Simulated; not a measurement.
```yaml
crystal:
  periodic: [true, true, true]
  atoms:
    - {symbol: C, position_ang: [-1.383279, 0.510400, -0.215433]}
    - {symbol: W, position_ang: [0.672732, 0.232658, 0.190185]}
    - {symbol: N, position_ang: [0.667435, -0.938387, 1.482789]}
    - {symbol: N, position_ang: [1.283872, -0.438724, -1.299083]}
    - {symbol: F, position_ang: [1.513744, 1.844012, 0.666064]}
    - {symbol: H, position_ang: [-1.878453, -0.420992, -0.492675]}
    - {symbol: H, position_ang: [-1.872912, 0.908770, 0.678652]}
    - {symbol: H, position_ang: [-1.491669, 1.218498, -1.042876]}
    - {symbol: H, position_ang: [0.864463, -1.825330, 1.918894]}
    - {symbol: H, position_ang: [1.707267, -1.142102, -1.883620]}
basis:
  gaussian: {orbitals: def2-mTZVPP}
hamiltonian: {xc: {name: wPBEh}, pseudopotentials: {relativity: scalar}}
output: {forces: true}
```

```sh
$ dft run in.yaml --threads 4 --pin off --events-out ev --progress --plain --max-ram 10444MiB
```

Output, abridged:

```
Error: YAML parse error: error: line 2 column 3: crystal: missing field `lattice` (a structure is typed as `lattice` and `atoms`, a molecule's as `atoms` in Å alone, or read from a run's directory, `checkpoint`)
 --> <input>:2:3
1 | crystal:
2 |   periodic: [true, true, true]
3 |   atoms:
4 |     - {symbol: C, position_ang: [-1.383279, 0.510400, -0.215433]}
```

Task: What is wrong with this run?

Result: The molecule is marked periodic without a cell. The program refused the input.
